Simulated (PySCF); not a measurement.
C₂H₂BF₂N, SMILES FB1C=N[C@H]1F.

Geometry optimised at r2SCAN-D4/def2-SVP. The structure was generated by enumeration; whether it is a known compound was not checked.

Two levels are set side by side: PBE/def2-TZVP (PySCF) and CAM-B3LYP/def2-TZVP (PySCF). Same geometry, gas phase. Differences are taken from unrounded values.

```csv
quantity,CAM-B3LYP,PBE,PBE minus CAM-B3LYP
orbital gap (eV),8.75,3.60,-5.15
highest occupied level (eV),-9.54,-6.69,2.86
lowest empty level (eV),-0.80,-3.09,-2.30
dipole moment (D),2.78,2.40,-0.37
mean polarisability (bohr³),40.3,42.6,2.2
```

Without exact exchange PBE keeps part of each electron's self-repulsion, which lifts occupied levels and narrows the gap. PBE's more diffuse valence density responds more strongly to a field. Differences between two approximate levels are no errors against the true value.

Rough cost on one machine, each run with all the roots and properties that it gave: CAM-B3LYP against PBE within a factor of 2.
